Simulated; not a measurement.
# Pulling the pair apart

The pair of Li⁺ (SMILES [Li+], atom 1) and C3H3N (SMILES C=CC#N, atoms 2–8), both closed shells, in one local arrangement (a lower one may exist), relaxed at PBE0-D4/def2-TZVP:

```tsv
atom	x (Å)	y (Å)	z (Å)
Li1	-0.1491	-0.1322	-3.8101
C2	0.4935	-0.2706	1.4307
C3	-0.3718	0.3111	0.6013
C4	-0.2733	0.1490	-0.8003
N5	-0.2145	0.0328	-1.9439
H6	1.3069	-0.8910	1.0741
H7	0.3985	-0.1328	2.5007
H8	-1.1902	0.9336	0.9474
```

C3H3N is shifted rigidly along the line between the mean atom positions of the two fragments (negative: closer). Counterpoise interaction energies in kcal/mol. Computed with an electronic-structure code (basis: def2-TZVPPD); correlated methods freeze the cores. The outer core shell of Li, Na, Mg and K is correlated.

| shift (Å) | wB97M-V | r2SCAN-D4 | PBE-D4 |
| --- | --- | --- | --- |
| -0.19 | -41.25 | -40.34 | -42.06 |
| -0.09 | -44.22 | -43.34 | -44.96 |
| 0.00 | -45.17 | -44.31 | -45.85 |
| 0.09 | -44.79 | -43.96 | -45.43 |
| 0.23 | -42.94 | -42.16 | -43.52 |
| 0.47 | -37.70 | -37.08 | -38.30 |
| 0.94 | -27.53 | -27.41 | -28.63 |
| 1.87 | -15.32 | -15.45 | -15.76 |

What does CCSD(T) give at these shifts? (An estimate is asked for; the value comes from the calculation.)

The calculation gives: -38.43, -41.72, -42.92, -42.75, -41.13, -36.25, -26.59, -14.88 kcal/mol. For zero shift, CCSD(T) at an estimated basis limit (MP2 extrapolated from triple and quadruple zeta, plus CCSD(T) − MP2 in triple zeta) gives -43.58 kcal/mol. These are counterpoise interaction energies, counted from the two frozen fragments.

No T1 diagnostic of these runs exceeds 0.016. The restricted Hartree–Fock reference is unstable towards an unrestricted one here.

For scale, one of the runs: CCSD(T)/def2-TZVPPD, 221 basis functions, launched by `dft run in.yaml --threads 4 --pin off --events-out ev --progress --plain --max-ram 9574MiB`. Hardware: 4 CPU threads of an Arm Neoverse V2, shared host. Wall time 50 s; peak host memory 3.7 GiB.
